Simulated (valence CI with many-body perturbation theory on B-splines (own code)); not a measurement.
Rg78+: electric-dipole lines

Calculated by relativistic CI+MBPT: five valence electrons over a frozen Dirac-Fock core [Ar] 3d10, a basis of 11 s, 11 p, 10 d, 8 f, 5 g, 2 h functions for each j, with the one-electron correlation potential Σ1 (screened to all orders), the two-electron term Σ2, the three-electron term Σ3, Breit, model QED; selected single and double excitations, second order for the rest, scaled by the run's own slope (own B-spline code, finite nucleus).

The last digits are not significant, and no measured levels were compared; by estimate large intervals hold to a few tenths of a per cent, small ones and those within an open d or f shell to about a per cent. Among the levels kept, up to 2300 cm⁻¹ of a level comes from second order outside the variational space, and about a tenth of that is noise between levels of different J, which matters for small intervals. The start configuration was taken from a lighter ion of the sequence.

Lines 1 to 50 of 572 in falling wavelength, among levels below 2281.0 eV, chosen from the strongest by gf and those to the six lowest levels. Wavelengths and rates use the calculated energies. Electric multipoles are in the length gauge, E1 and E2 with the static RPA response of the core. Weak lines are less certain than strong ones. Lines between different terms over intervals too small for the method are left out, as are lines whose strength nearly cancels. Where a level lies close to another of its J and parity, the split of strength between their lines is uncertain. The highest levels of a list are the least certain.

Levels are named by their leading jj configuration (3d3/2^4 stands for four electrons in 3d with j = 3/2), which in mixed levels can hold well under half, so a name can repeat and another be missing. Letters in brackets count levels of one name in rising energy.

| λ vac (Å) | Upper | Lower | A (s⁻¹) | log gf | Branch % |
| --- | --- | --- | --- | --- | --- |
| 120.0 | (4s^2 4p1/2^2 5p1/2) J=1/2 | (4s^2 4p1/2^2 5s) J=1/2 | 4.62e+10 | -0.70 | 0.1 |
| 71.19 | (4s 4p1/2^2 4d3/2^2) J=5/2 | (4s^2 4p1/2 4d3/2^2) J=3/2 | 2.67e+10 | -0.91 | 8.5 |
| 70.15 | (4s 4p1/2^2 4d3/2 4f7/2) J=9/2 [a] | (4s^2 4p1/2 4d3/2 4f7/2) J=7/2 [b] | 1.56e+10 | -0.94 | 2.0 |
| 69.58 | (4s 4p1/2^2 4d3/2 4f5/2) J=9/2 | (4s^2 4p1/2 4d3/2 4f5/2) J=7/2 [b] | 3.06e+10 | -0.65 | 12.1 |
| 67.63 | (4s 4p1/2^2 4p3/2 4d3/2) J=7/2 | (4s^2 4p1/2 4p3/2 4d3/2) J=5/2 [b] | 2.82e+10 | -0.81 | 11.8 |
| 67.19 | (4s 4p1/2^2 4d3/2 4f7/2) J=11/2 | (4s^2 4p1/2 4d3/2 4f7/2) J=9/2 [b] | 4.39e+10 | -0.45 | 6.0 |
| 67.18 | (4s 4p1/2^2 4d3/2 4f5/2) J=7/2 [b] | (4s^2 4p1/2 4d3/2 4f5/2) J=5/2 [b] | 3.55e+10 | -0.72 | 1.3 |
| 66.95 | (4s 4p1/2^2 4d3/2 4f7/2) J=5/2 [b] | (4s^2 4p1/2 4d3/2 4f7/2) J=5/2 [b] | 2.25e+10 | -1.04 | 2.4 |
| 66.52 | (4s 4p1/2^2 4d3/2 4d5/2) J=9/2 | (4s^2 4p1/2 4p3/2 4f5/2) J=7/2 [b] | 3.08e+10 | -0.69 | 6.7 |
| 66.31 | (4s 4p1/2^2 4d3/2 4f7/2) J=7/2 [b] | (4s^2 4p1/2 4d3/2 4f7/2) J=7/2 [b] | 2.15e+10 | -0.95 | 2.5 |
| 66.05 | (4s 4p1/2^2 4d3/2 4f7/2) J=9/2 [b] | (4s^2 4p1/2 4d3/2 4f7/2) J=9/2 [b] | 1.65e+10 | -0.97 | 2.0 |
| 65.18 | (4s 4p1/2^2 4d3/2 4f7/2) J=3/2 | (4s^2 4p1/2 4d3/2 4f7/2) J=5/2 [b] | 4.49e+10 | -0.94 | 4.4 |
| 64.14 | (4s 4p1/2^2 4p3/2 4f5/2) J=9/2 | (4s^2 4p1/2 4d3/2 4d5/2) J=7/2 [b] | 4.15e+10 | -0.59 | 1.1 |
| 63.50 | (4s 4p1/2^2 4d3/2^2) J=1/2 | (4s^2 4p1/2 4d3/2^2) J=1/2 | 7.91e+10 | -1.02 | 24.4 |
| 63.02 | (4s 4p1/2^2 4p3/2 4d5/2) J=9/2 | (4s^2 4p1/2 4p3/2 4d5/2) J=9/2 | 3.05e+10 | -0.74 | 35.8 |
| 62.33 | (4s 4p1/2^2 4p3/2 4f7/2) J=11/2 | (4s^2 4p1/2 4p3/2 4f7/2) J=11/2 | 3.42e+10 | -0.62 | 4.0 |
| 61.79 | (4s 4p1/2^2 4p3/2 4d5/2) J=7/2 [a] | (4s^2 4p1/2 4p3/2 4d5/2) J=5/2 [b] | 2.56e+10 | -0.93 | 0.8 |
| 61.78 | (4s 4p1/2^2 4d3/2 4f5/2) J=5/2 [a] | (4s^2 4p1/2 4d3/2 4f5/2) J=3/2 [a] | 3.76e+10 | -0.89 | 2.7 |
| 61.73 | (4s 4p1/2^2 4d5/2^2) J=9/2 | (4s^2 4p1/2 4d5/2^2) J=9/2 | 3.60e+10 | -0.69 | 0.8 |
| 61.52 | (4s 4p1/2^2 4p3/2^2) J=5/2 | (4s^2 4p1/2 4p3/2^2) J=5/2 | 3.45e+10 | -0.93 | 0.7 |
| 61.21 | (4s 4p1/2^2 4p3/2 4f7/2) J=9/2 [a] | (4s^2 4p1/2 4p3/2 4f7/2) J=9/2 [b] | 2.80e+10 | -0.80 | 2.5 |
| 60.80 | (4s 4p1/2^2 4d5/2^2) J=9/2 | (4s^2 4p1/2 4d5/2^2) J=7/2 | 5.76e+10 | -0.50 | 1.3 |
| 60.77 | (4s 4p1/2^2 4p3/2 4f7/2) J=9/2 [a] | (4s^2 4p1/2 4p3/2 4f7/2) J=7/2 [b] | 2.74e+10 | -0.82 | 2.4 |
| 60.34 | (4s 4p1/2^2 4d3/2^2) J=3/2 | (4s^2 4p1/2 4d3/2^2) J=5/2 | 7.02e+10 | -0.81 | 26.0 |
| 60.23 | (4s 4p1/2^2 4d3/2 4f7/2) J=7/2 [a] | (4s^2 4p1/2 4d3/2 4f7/2) J=5/2 [a] | 2.52e+10 | -0.96 | 3.0 |
| 60.14 | (4s 4p1/2^2 4p3/2 4f7/2) J=11/2 | (4s^2 4p1/2 4p3/2 4f7/2) J=9/2 [a] | 6.51e+10 | -0.37 | 7.7 |
| 60.13 | (4s 4p1/2^2 4d5/2^2) J=5/2 | (4s^2 4p1/2 4d5/2^2) J=5/2 | 4.72e+10 | -0.81 | 1.1 |
| 60.08 | (4s 4p1/2^2 4d3/2 4d5/2) J=7/2 [a] | (4s^2 4p1/2 4d3/2 4d5/2) J=5/2 [a] | 2.31e+10 | -1.00 | 2.0 |
| 60.02 | (4s 4p1/2^2 4d3/2 4f5/2) J=3/2 [a] | (4s^2 4p1/2 4d3/2 4f5/2) J=5/2 [a] | 7.47e+10 | -0.79 | 5.6 |
| 59.99 | (4s 4p1/2^2 4d3/2 4f5/2) J=3/2 [b] | (4s^2 4p1/2 4d3/2 4f5/2) J=1/2 | 5.20e+10 | -0.95 | 2.6 |
| 59.93 | (4s 4p1/2^2 4p3/2 4d5/2) J=9/2 | (4s^2 4p1/2 4p3/2 4d5/2) J=7/2 [a] | 5.42e+10 | -0.53 | 63.6 |
| 59.90 | (4s 4p1/2^2 4p3/2 4f5/2) J=9/2 | (4s^2 4p1/2 4p3/2 4f5/2) J=9/2 | 4.09e+10 | -0.66 | 1.1 |
| 59.72 | (4s 4p1/2^2 4d3/2 4f7/2) J=5/2 [a] | (4s^2 4p1/2 4d3/2 4f7/2) J=3/2 | 4.18e+10 | -0.87 | 4.8 |
| 59.70 | (4s 4p1/2^2 4p3/2 4f7/2) J=7/2 [a] | (4s^2 4p1/2 4p3/2 4f7/2) J=5/2 [a] | 4.97e+10 | -0.67 | 2.8 |
| 59.68 | (4s 4p1/2^2 4p3/2 4d5/2) J=5/2 [a] | (4s^2 4p1/2 4p3/2 4d5/2) J=5/2 [a] | 4.27e+10 | -0.86 | 0.9 |
| 59.59 | (4s 4p1/2^2 4d5/2^2) J=5/2 | (4s^2 4p1/2 4d5/2^2) J=3/2 | 5.47e+10 | -0.76 | 1.3 |
| 59.38 | (4s 4p1/2^2 4p3/2 4f7/2) J=7/2 [a] | (4s^2 4p1/2 4p3/2 4f7/2) J=7/2 [a] | 2.98e+10 | -0.90 | 1.7 |
| 59.28 | (4s 4p1/2^2 4p3/2 4f7/2) J=9/2 [a] | (4s^2 4p1/2 4p3/2 4f7/2) J=7/2 [a] | 3.40e+10 | -0.75 | 3.0 |
| 59.24 | (4s 4p1/2^2 4d3/2 4d5/2) J=5/2 [a] | (4s^2 4p1/2 4d3/2 4d5/2) J=5/2 [a] | 3.63e+10 | -0.94 | 2.2 |
| 59.18 | (4s 4p1/2^2 4d3/2 4d5/2) J=7/2 [a] | (4s^2 4p1/2 4d3/2 4d5/2) J=7/2 [a] | 4.22e+10 | -0.75 | 3.6 |
| 59.17 | (4s 4p1/2^2 4p3/2 4f5/2) J=5/2 [a] | (4s^2 4p1/2 4p3/2 4f5/2) J=5/2 [a] | 2.89e+10 | -1.04 | 1.0 |
| 59.17 | (4s 4p1/2^2 4p3/2 4f5/2) J=5/2 [a] | (4s^2 4p1/2 4p3/2 4f5/2) J=7/2 [a] | 3.74e+10 | -0.93 | 1.4 |
| 59.16 | (4s 4p1/2^2 4p3/2 4f5/2) J=7/2 [a] | (4s^2 4p1/2 4p3/2 4f5/2) J=5/2 [a] | 2.58e+10 | -0.96 | 0.7 |
| 59.16 | (4s 4p1/2^2 4p3/2 4f5/2) J=7/2 [a] | (4s^2 4p1/2 4p3/2 4f5/2) J=7/2 [a] | 3.99e+10 | -0.78 | 1.2 |
| 59.15 | (4s 4p1/2 4p3/2^3) J=5/2 | (4s^2 4p3/2^3) J=3/2 | 5.48e+10 | -0.76 | 0.3 |
| 59.13 | (4s 4p1/2^2 4p3/2 4d3/2) J=5/2 [a] | (4s^2 4p1/2 4p3/2 4d3/2) J=5/2 [a] | 4.33e+10 | -0.87 | 17.4 |
| 59.13 | (4s 4p1/2^2 4p3/2 4f7/2) J=3/2 | (4s^2 4p1/2 4p3/2 4f7/2) J=5/2 [b] | 7.61e+10 | -0.80 | 8.3 |
| 59.04 | (4s 4p1/2^2 4p3/2 4d3/2) J=7/2 | (4s^2 4p1/2 4p3/2 4d3/2) J=7/2 | 4.52e+10 | -0.72 | 18.9 |
| 59.00 | (4s 4p1/2^2 4d3/2 4f5/2) J=5/2 [a] | (4s^2 4p1/2 4d3/2 4f5/2) J=5/2 [a] | 5.31e+10 | -0.78 | 3.8 |
| 58.95 | (4s 4p1/2^2 4p3/2 4f7/2) J=5/2 [a] | (4s^2 4p1/2 4p3/2 4f7/2) J=7/2 [b] | 3.32e+10 | -0.98 | 2.0 |

How does gf follow from A for the line at 60.02 Å?

gf = 1.4992 × (2J+1)_upper × A / σ², with σ = 1666162 cm⁻¹ and 2J+1 = 4: gf = 0.161.

Cost: a run of the calculation behind this took 4.9 min of wall time on one thread of Arm Neoverse V2. The host was shared, so the time is rough.
